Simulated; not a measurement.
Basis-set series for `[CH3][Sn]([F])([F])[Br]`. The species carries charge 0 and has multiplicity 1. Sn: def2 effective core potential. The geometry is a stationary point of PBE0-D4/def2-TZVP.

```xyz
8

C    -0.601    0.489    0.965
Sn    0.411   -0.310   -0.703
F    -0.772   -0.509   -2.183
F     1.713    0.915   -1.359
Br    1.549   -2.453   -0.431
H     0.112    0.621    1.777
H    -1.026    1.448    0.672
H    -1.388   -0.202    1.261
```

```csv
functional,basis,functions,energy (Eh),HOMO (eV),LUMO (eV)
PBE0-D4,def2-SVP,115,-3027.12884,-8.86,-1.79
PBE0-D4,def2-QZVPP,432,-3027.83036,-8.98,-2.02
ωB97M-V,def2-SVP,115,-3027.38741,-11.06,0.30
ωB97M-V,def2-QZVPP,432,-3028.09312,-11.20,-0.13
```

Task: Give the rows for def2-TZVPP. (Estimate.)

Result: Computed: 
| functional | basis | functions | energy (Eh) | HOMO (eV) | LUMO (eV) |
| --- | --- | --- | --- | --- | --- |
| PBE0-D4 | def2-TZVPP | 233 | -3027.76059 | -8.97 | -1.97 |
| ωB97M-V | def2-TZVPP | 233 | -3028.02598 | -11.19 | 0.03 |

Positive LUMOs are unbound and depend on the basis. Scalar relativity is left out up to krypton.

Wall times of runs on this molecule (8 atoms): PBE0-D4/def2-SVP single point, 1.4 s; PBE0-D4/def2-QZVPP single point, 9.5 s; wB97M-V/def2-TZVPP single point, 13 s; PBE0-D4/def2-TZVP vibrational analysis, 2.6 min. They ran on 4 threads of Arm Neoverse V2. The hosts were shared, and the program was a development build.
